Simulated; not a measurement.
Start from `C[N]1[CH2][AlH]1` and change one element to get `CN1BC1`.

PBE0-D4/def2-TZVP geometries, multiplicity 1.

| property | `C[N]1[CH2][AlH]1` |
| --- | --- |
| HOMO energy (ωB97M-V/def2-TZVPP) / eV | -8.29 |
| zero-point energy (PBE0-D4/def2-TZVP) / kJ/mol | 199.6 |
| size of the dipole moment (ωB97M-V/def2-TZVPP) / D | 1.09 |
| HOMO–LUMO gap (B3LYP/def2-TZVPP) / eV | 4.87 |
| HOMO–LUMO gap (PBE/def2-TZVPP) / eV | 3.38 |
| LUMO energy (B3LYP/def2-TZVPP) / eV | -0.97 |

Task: What does the change do to each property? (Best estimate.)

Result: the program gave:
```
                                          property  `CN1BC1`  shift
             HOMO energy (ωB97M-V/def2-TZVPP) / eV     -9.50  -1.21
    zero-point energy (PBE0-D4/def2-TZVP) / kJ/mol     216.7   17.1
size of the dipole moment (ωB97M-V/def2-TZVPP) / D      1.40   0.31
             HOMO–LUMO gap (B3LYP/def2-TZVPP) / eV      7.05   2.18
               HOMO–LUMO gap (PBE/def2-TZVPP) / eV      5.32   1.94
               LUMO energy (B3LYP/def2-TZVPP) / eV      0.05   1.02
```

With PBE0 the HOMO falls by 1.17 eV and the LUMO rises by 1.06 eV, so the gap widens by about 2.23 eV. PBE moves the HOMO by -1.10 eV and ωB97M-V by -1.21 eV. Dipoles are sizes alone; their direction can turn.

B3LYP here is the variant with VWN-RPA as its local correlation; programs differ in this.

Positive LUMOs are unbound, so they and the gaps depend on the basis.

Wall-clock times of runs on species here (10 atoms): PBE0-D4/def2-TZVPP single point (2 runs), 2.2 to 2.9 s each; B97M-V/def2-TZVPP single point (2 runs), 8 to 12 s each; wB97M-V/def2-TZVPP single point (2 runs), 11 to 13 s each; PBE0-D4/def2-TZVP relaxation (2 runs), 12 to 29 s each; PBE0-D4/def2-TZVP vibrational analysis (2 runs), 1.7 to 2.3 min each. They ran on 2 threads of Arm Neoverse V2. The hosts were shared, so the times are rough. The program was a development build.
